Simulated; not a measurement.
Frontier orbitals of `BN(C)[SiH3]`.

```xyz
12

B    -1.101    0.493    1.114
N    -0.104    0.096    0.221
C     1.313    0.223    0.541
Si   -0.471   -0.582   -1.351
H    -2.250    0.367    0.802
H    -0.787    0.951    2.178
H     1.428    0.653    1.537
H     1.810   -0.752    0.524
H     1.823    0.872   -0.178
H     0.147    0.264   -2.409
H    -1.938   -0.646   -1.526
H     0.129   -1.939   -1.454
```

Total charge 0; spin multiplicity 1. Geometry: relaxed with PBE0-D4/def2-TZVP. Basis def2-TZVPP.

```
functional  HOMO (eV)  LUMO (eV)  gap (eV)
       PBE      -6.79      -1.09      5.70
    revPBE      -6.74      -1.00      5.74
      BLYP      -6.65      -0.96      5.69
    r2SCAN      -7.01      -0.73      6.28
      PBE0      -8.02      -0.13      7.89
     BHLYP      -9.15       0.81      9.96
   LC-ωPBE     -10.75       2.07     12.82
   ωB97X-V     -10.39       1.94     12.33
   ωB97M-V     -10.31       1.65     11.96
```

From PBE to PBE0 the HOMO moves by −1.22 eV and the LUMO by +0.96 eV, and with ωB97M-V by −3.52 and +2.74 eV, so the gap grows from 5.70 to 11.96 eV with exact exchange. A positive LUMO is unbound and depends on the basis.

LC-ωPBE has ω = 0.4 bohr⁻¹.

Wall times of runs on this molecule (12 atoms): PBE0-D4/def2-TZVPP single point, 4.9 s; wB97X-V/def2-TZVPP single point, 14 s; B97M-V/def2-TZVPP single point, 18 s; wB97M-V/def2-TZVPP single point, 21 s; PBE0-D4/def2-TZVP relaxation, 52 s; PBE0-D4/def2-TZVP vibrational analysis, 3.8 min. They ran on 2 threads (processor not recorded). The program was a development build.
